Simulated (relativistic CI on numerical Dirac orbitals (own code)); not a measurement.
Calculated at this level of theory: Dirac-Coulomb-Breit CI, orbitals from a KLI potential per configuration, QED by a radiative potential, unscaled Slater integrals (own radial code, finite nucleus).

CI space (outside the closed core [Ne]): 3s2 3p6 3d8, 3s2 3p5 3d9, 3s2 3p4 3d10, 3s 3p6 3d9, 3s2 3p6 3d7 4s, 3p6 3d10, 3s 3p5 3d10, 3s2 3p6 3d7 4p, 3s2 3p6 3d7 4d, 3s2 3p4 3d9 4s, 3s2 3p5 3d8 4s, 3s2 3p6 3d6 4s2, 3s2 3p6 3d7 4f, 3s2 3p4 3d9 4p, 3s2 3p6 3d6 4s 4p, 3s2 3p5 3d8 4p, 3s2 3p4 3d9 4d, 3s2 3p6 3d6 4s 4d, 3s2 3p6 3d7 5s, 3s2 3p6 3d6 4p2, 3s2 3p5 3d7 4s2, 3s2 3p5 3d8 4d, 3s 3p5 3d9 4s, 3s2 3p6 3d7 5p, 3s2 3p6 3d6 4p 4d, 3s2 3p5 3d8 4f, 3s2 3p5 3d7 4s 4p, 3s2 3p6 3d7 5d, 3s2 3p6 3d7 5f, 3s 3p6 3d8 4s, 3s 3p5 3d9 4p, 3s2 3p6 3d7 5g, 3s2 3p5 3d7 4p2, 3s2 3p4 3d8 4s2, 3s2 3p6 3d7 6s, 3s 3p6 3d7 4s2. Levels of other configurations are missing.

At this charge energies of transitions that change n are usually good to better than 1 %, and those within a shell (Δn = 0) to a few per cent.

Outline of the computed level scheme of Ts XCII. Lowest level of each configuration: 3s2 3p6 3d8 3F_4 at 0.00 eV; 3s2 3p5 3d9 3F°_4 at 1266.25 eV; 3s2 3p4 3d10 3P_2 at 2591.36 eV; 3s2 3p6 3d7 4s 5F_5 at 4338.66 eV; 3s2 3p6 3d7 4p 3F°_4 at 4543.85 eV.

Some strong electric-dipole decays among the lowest 45 levels: 3s2 3p5 3d9 3F°_3 → 3s2 3p6 3d8 1G_4 (2.7e+14 s⁻¹); 3s2 3p5 3d9 3P°_2 → 3s2 3p6 3d8 3P_2 (1.5e+14 s⁻¹); 3s2 3p5 3d9 3P°_2 → 3s2 3p6 3d8 3F_3 (1.3e+14 s⁻¹); 3s2 3p5 3d9 3F°_3 → 3s2 3p6 3d8 3F_3 (1.1e+14 s⁻¹); 3s2 3p5 3d9 3F°_3 → 3s2 3p6 3d8 3P_2 (3.0e+13 s⁻¹); 3s2 3p4 3d10 3P_2 → 3s2 3p5 3d9 3D°_3 (1.8e+13 s⁻¹); 3s2 3p5 3d9 3D°_3 → 3s2 3p6 3d8 3F_4 (1.6e+13 s⁻¹); 3s2 3p5 3d9 3F°_3 → 3s2 3p6 3d8 1G_4 (1.0e+13 s⁻¹).

LS names give the leading component of a level, which can be under half, so a name can repeat, a term be missing and a line seem to break the LS rules.

Cost: the calculation behind this took 18 s on one thread (processor not recorded).
